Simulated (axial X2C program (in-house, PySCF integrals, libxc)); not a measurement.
Which molecule has these constants?

Computed with an axial X2C code built on PySCF integrals, spin-free (one-electron X2C) or two-component (2c: spin–orbit coupling with atomic mean-field Coulomb and Gaunt terms, which also bring small scalar terms), in Dyall basis sets with cores contracted in-house; open shells are unrestricted.

A two-component PBE0 calculation in a Dyall 3-zeta basis gave Re = 2.663 Å, ωe = 323.4 cm⁻¹, De = 1.17 eV, Ω = 1/2.

Question: Which molecule is it?
A. LiPb⁻
B. LiAu⁻
C. LiAt⁻
D. LiW⁻
E. LiBa⁻

Answer: C. The others have LiPb⁻ 2.794 Å and 262.0 cm⁻¹ (Ω = 1); LiAu⁻ 2.424 Å and 343.6 cm⁻¹ (Ω = 1/2); LiBa⁻ 3.975 Å and 149.4 cm⁻¹ (Ω = 0); LiW⁻ 2.779 Å and 262.7 cm⁻¹ (Ω = 3).

Each entry is the lowest single determinant of a limited PBE0 search at one distance. De goes to single-determinant-based atoms at the same level (for ions the charge split of lowest energy) and is withheld (n/a) where an atom does not fit its ground term or J level. Main or longest-lived isotopes. One determinant is a doubtful description, or other states lie close, for LiPb⁻, LiBa⁻, LiW⁻; these need not be ground states, and all values refer to the states named. Some open-shell Ω = 0 determinants are out of reach, so the Ω given for LiPb⁻, LiW⁻ need not be the lowest component. With several unpaired electrons the Ω given is that of one determinant, not necessarily of the lowest component. The functionals have no current term, which raises determinants with orbital currents.

Cost: 5 timed runs behind this (inputs of 2 atoms) took 8.6 to 31 s of wall time each (median 13 s), on one thread of various Arm Neoverse processors. The hosts were shared with other jobs, which can slow a run.
